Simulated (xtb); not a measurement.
CNO, charge -1, singlet, at a GFN2-xTB geometry (a state made from the parent by changing its charge).

Here is a job for xtb.
```
$ xtb mol.xyz --gfn 2 --chrg -1 --etemp 3000 --json

# file mol.xyz
3

N     -0.00000000    -0.00000000    -1.24096110
C     -0.00000000    -0.00000000    -0.07274307
O      0.00000000     0.00000000     1.14039827
```

### Question
What partial charges in atom order does GFN2-xTB run with xtb give?

### Answer
N1 -0.63, C2 0.24, O3 -0.61

### Question
Estimate the total energy (a free energy at this electronic temperature) that GFN2-xTB returns for this input.

### Answer
-9.332938 Ha

### Question
Predict the HOMO-LUMO gap from GFN2-xTB.

### Answer
7.03 eV
